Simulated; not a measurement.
`C[NH][AlH][SH]` + NH₃ → `C[NH][AlH][NH2]` + H₂S  (ligand exchange at the Al–S bond)

Computed with an electronic-structure code on PBE0-D4/def2-TZVP structures; ΔE is electronic, products minus reactants. CBS: MP2 limit from def2 TZ/QZ plus the TZ coupled-cluster correction, frozen cores. This one scheme is used for every species. DFT in def2-TZVPP. Each species was taken in one conformer, which may not be the lowest.

```csv
species,B2PLYP energy (Eh)
`C[NH][AlH][SH]`,-736.89114
NH₃,-56.53655
`C[NH][AlH][NH2]`,-394.14328
H₂S,-399.27468
```

Q: Work out ΔE.

A: ΔE = (-394.14328) + (-399.27468) − (-736.89114) − (-56.53655) = 0.00973 Eh = +25.5 kJ/mol. CCSD(T)/CBS gives +29.0 kJ/mol.

Q: What do rigid-rotor, harmonic-oscillator terms from PBE0-D4/def2-TZVP frequencies (298.15 K, 1 bar) make of the CCSD(T)/CBS value? (Best estimate.)

A: the program gave: ΔZPE = -8.8 kJ/mol, ΔH = +20.1 kJ/mol, ΔS = 4 J/(mol·K), ΔG = +18.9 kJ/mol.

Largest T1 diagnostic among the species: 0.011.

In def2-TZVPP, CCSD(T) changes the Hartree–Fock value by +4.1 kJ/mol (the triples alone add +2.0 kJ/mol) and MP2 changes it by +5.7 kJ/mol. At CCSD(T), def2-SVP lies −4.2 kJ/mol from the extrapolated value and def2-TZVPP −1.3 kJ/mol.

Wall-clock times of runs on species here (3 to 11 atoms): PBE0-D4/def2-TZVPP single point (4 runs), 0.25 to 7.5 s each; PBE0-D4/def2-TZVP vibrational analysis (4 runs), 2.9 s to 5.3 min each. They ran on 2 threads of various AMD EPYC and Arm Neoverse processors (where recorded). Some hosts were shared, so the times are rough. The program was a development build.
